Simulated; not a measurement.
Gas-phase electronic energies from the program, PBE0-D4/def2-TZVP geometries. CCSD(T)/CBS adds triple-zeta CCSD(T) − MP2 to the extrapolated MP2 energy (def2 sets, frozen cores). DFT in def2-TZVPP. B3LYP here is the variant with VWN-RPA as its local correlation; programs differ in this. For Ga outer-core shells are correlated without core-valence functions, which leaves a few kJ/mol of doubt a bond. Scalar relativity is left out up to krypton. Each species was taken in one conformer, which may not be the lowest.

Consider the redistribution: `OP[SiH3]` + `C[O][Ga]([SH])[O]C` → `OP([SiH3])S` + `C[O][GaH][O]C`.

(1) Is it downhill or uphill in electronic energy at CCSD(T)/CBS, and by how much? (An estimate is asked.)

(2) What do these levels give: PBE-D4, B3LYP-D4, PBE, B3LYP, HF/def2-TZVPP, CCSD(T)/def2-TZVPP? (Best estimate.)

Largest T1 diagnostic among the species: 0.014.

## Answers

(1) Computed: Uphill: ΔE = +12.4 kcal/mol.

(2) Computed: PBE-D4 8.6, B3LYP-D4 10.8, PBE 9.1, B3LYP 11.7, HF/def2-TZVPP 16.8, CCSD(T)/def2-TZVPP 13.8 kcal/mol.

In def2-TZVPP, CCSD(T) changes the Hartree–Fock value by −2.9 kcal/mol (the triples alone add −0.8 kcal/mol) and MP2 changes it by −3.7 kcal/mol. From PBE to PBE0 (25 % exact exchange), in def2-TZVPP and without D4, ΔE moves by +1.9 kcal/mol. The D4 term adds −0.9 kcal/mol with B3LYP and −0.4 kcal/mol with PBE0; it sums over pairs of atoms, weighted by their polarisabilities, and B3LYP, whose exchange is more repulsive, gets the larger term.

Wall-clock times of runs on species here (8 to 13 atoms): PBE-D4/def2-TZVPP single point (4 runs), 1.9 to 3.4 s each on 2 to 4 threads, plus one NVIDIA H100 GPU for one of the runs; PBE0-D4/def2-TZVP vibrational analysis (3 runs), 71 s to 3.3 min each on 2 to 4 threads. They ran on various AMD EPYC, Arm Neoverse and Intel Xeon processors. The hosts and some GPUs were shared, and the program was a development build.
